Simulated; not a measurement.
Reactions of `CC[Si]CC`.

Program: an electronic-structure code. Geometries: PBE0-D4/def2-TZVP. ΔE: electronic, gas phase. CCSD(T)/CBS is the MP2 limit (def2-TZVPP, def2-QZVPP) plus CCSD(T) − MP2 in def2-TZVPP, frozen cores. This one scheme is used for every species. Functionals use def2-TZVPP. Elements past krypton have def2 core potentials. For I, In, Mg, Sb outer-core shells are correlated without core-valence functions, which leaves a few kJ/mol of doubt a bond. Scalar relativity is left out up to krypton. Each species was taken in one conformer, which may not be the lowest.

```csv
reaction,ωB97M-V (kJ/mol),B2PLYP (kJ/mol),PBE0-D4 (kJ/mol),MP2/CBS(def2) (kJ/mol),CCSD(T)/CBS(def2) (kJ/mol)
`CC[Si]CC` + `[OH][In]([F])[F]` → `CC[O][In]([F])[F]` + `CC[SiH]`,74,69,75,84,74
`CC[Si]CC` + `CCB(O)O[SiH3]` → `CC[Si]O[SiH3]` + `CCB(O)CC`,-21,-21,-16,-20,-19
`CC[Si]CC` + `S[CH2][SbH2]` → `CC[Si]S` + `CC[CH2][SbH2]`,-145,-150,-149,-148,-146
`CC[Si]CC` + `S[CH2][ZnH]` → `CC[Si]S` + `CC[CH2][ZnH]`,-132,-137,-135,-134,-132
`CC[Si]CC` + `C[S][MgH]` → `CC[Si]SC` + `C[CH2][MgH]`,22,18,17,18,20
`CC[Si]CC` + `[OH][InH2]` → `CC[SiH]` + `CC[O][InH2]`,80,76,81,92,82
`CC[Si]CC` + `C[O][Al]([OH])[OH]` → `CC[Si]OC` + `C[CH2][Al]([OH])[OH]`,-17,-15,-14,-10,-11
`CC[Si]CC` + `ClCI` → `CC[Si]Cl` + `CCCI`,-203,-204,-200,-206,-202
`CC[Si]CC` + `O=C(O)O` → `CC[Si]O` + `CCC(=O)O`,-146,-151,-134,-151,-148
`CC[Si]CC` + `C=C(O)Cl` → `C=C(Cl)OCC` + `CC[SiH]`,59,53,62,68,60
```

Largest T1 diagnostic: 0.018, for `[OH][In]([F])[F]`.

Wall-clock times of runs on species here (5 to 17 atoms): PBE0-D4/def2-TZVPP single point (28 runs), 0.96 to 22 s each on 2 to 8 threads, plus one NVIDIA H100 GPU for 2 of the runs; PBE0-D4/def2-TZVP vibrational analysis (22 runs), 19 s to 6.8 min each on 2 to 4 threads. They ran on various AMD EPYC, Arm Neoverse and Intel Xeon processors (where recorded). Some hosts and some GPUs were shared, so the times are rough. The program was a development build.
